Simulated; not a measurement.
Results of a calculation; reference values are marked as such.
The polonium ion Po4+, configuration [Xe] 4f14 5d10 6s1.75 6d0.25 (fractional occupations, a model configuration).

Level of theory: scalar-relativistic Kohn-Sham, PBE, spin-unpolarised, spherical densities, point nucleus (a radial shooting solver on a logarithmic mesh with Libxc functionals).

Energy parts (eV):
part                       energy
total                  -603800.76
kinetic                 687712.87
electron-nucleus      -1508146.30
Hartree                 227559.37
exchange-correlation    -10926.70

Orbitals (lengths in bohr, moments of r in powers of bohr):
[
 {"orbital": "1s", "occ.": "2", "eigenvalue (eV)": "-93333.19", "<1/r>": "105.4"},
 {"orbital": "2s", "occ.": "2", "eigenvalue (eV)": "-16879.28", "<1/r>": "24.76"},
 {"orbital": "2p", "occ.": "6", "eigenvalue (eV)": "-14399.50", "<1/r>": "21.54"},
 {"orbital": "3s", "occ.": "2", "eigenvalue (eV)": "-4128.550", "<1/r>": "9.170"},
 {"orbital": "3p", "occ.": "6", "eigenvalue (eV)": "-3422.833", "<1/r>": "8.241"},
 {"orbital": "3d", "occ.": "10", "eigenvalue (eV)": "-2726.335", "<1/r>": "7.718"},
 {"orbital": "4s", "occ.": "2", "eigenvalue (eV)": "-992.5154", "<1/r>": "3.961"},
 {"orbital": "4p", "occ.": "6", "eigenvalue (eV)": "-761.4097", "<1/r>": "3.546"},
 {"orbital": "4d", "occ.": "10", "eigenvalue (eV)": "-501.0298", "<1/r>": "3.193"},
 {"orbital": "4f", "occ.": "14", "eigenvalue (eV)": "-215.2134", "<1/r>": "2.815"},
 {"orbital": "5s", "occ.": "2", "eigenvalue (eV)": "-213.7375", "<1/r>": "1.694"},
 {"orbital": "5p", "occ.": "6", "eigenvalue (eV)": "-147.9362", "<1/r>": "1.456"},
 {"orbital": "5d", "occ.": "10", "eigenvalue (eV)": "-74.5192", "<1/r>": "1.133"},
 {"orbital": "6s", "occ.": "1.75", "eigenvalue (eV)": "-54.6042", "<1/r>": "0.6877"},
 {"orbital": "6p", "occ.": "0", "eigenvalue (eV)": "-39.9645", "<1/r>": "0.5631"},
 {"orbital": "6d", "occ.": "0.25", "eigenvalue (eV)": "-24.5693", "<1/r>": "0.4073"},
 {"orbital": "7s", "occ.": "0", "eigenvalue (eV)": "-23.9185", "<1/r>": "0.3418"},
 {"orbital": "5f", "occ.": "0", "eigenvalue (eV)": "-21.1207", "<1/r>": "0.4957"}
]

The highest occupied level is 6d at -24.569 eV. The configuration is held as typed, so some empty levels lie below it. The density falls to 0.001 e/bohr^3 at r = 3.49 bohr. Summed over all electrons, <r^2> = 38.98 bohr^2, which gives a Langevin (diamagnetic) susceptibility term of -30.9 x 10^-6 cm^3/mol.

The calculation behind this took 0.19 s of wall time on one thread (processor not recorded).
